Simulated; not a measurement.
Values are calculated unless marked as measured or tabulated.
Species: neutral darmstadtium. Configuration: [Rn] 5f14 6d8.5 7s1.5 (fractional occupations, a model configuration). Code: a radial shooting solver on a logarithmic mesh with Libxc functionals. Model: Dirac Kohn-Sham, AM05, spin-unpolarised, spherical densities, finite nucleus; open shells are shared between the two j in proportion to 2j + 1; Fermi nuclear charge, rms radius 6.05 fm (estimated from 0.836 A^(1/3) + 0.57 fm).

Spin-orbit splittings of the eigenvalues, e(l+1/2) - e(l-1/2), with zeta = 2 splitting/(2l+1) and mean radii in bohr:

| shell | occ. | splitting (eV) | zeta (eV) | <r> j=l-1/2 | <r> j=l+1/2 |
|---|---|---|---|---|---|
| 2p | 6 | 9773 | 6515 | 0.03254 | 0.04557 |
| 3p | 6 | 2352 | 1568 | 0.1021 | 0.1253 |
| 3d | 10 | 411.7 | 164.7 | 0.1069 | 0.1133 |
| 4p | 6 | 665.1 | 443.4 | 0.2324 | 0.2752 |
| 4d | 10 | 109.6 | 43.84 | 0.2667 | 0.2782 |
| 4f | 14 | 32.00 | 9.142 | 0.2577 | 0.2631 |
| 5p | 6 | 188.0 | 125.4 | 0.4788 | 0.5641 |
| 5d | 10 | 26.90 | 10.76 | 0.5996 | 0.6259 |
| 5f | 14 | 5.368 | 1.534 | 0.7449 | 0.7636 |
| 6p | 6 | 36.74 | 24.49 | 1.051 | 1.296 |
| 6d | 8.5 | 2.485 | 0.9938 | 1.817 | 1.999 |

Run time: the run behind this needed 0.23 s (wall time) on one thread (processor not recorded).
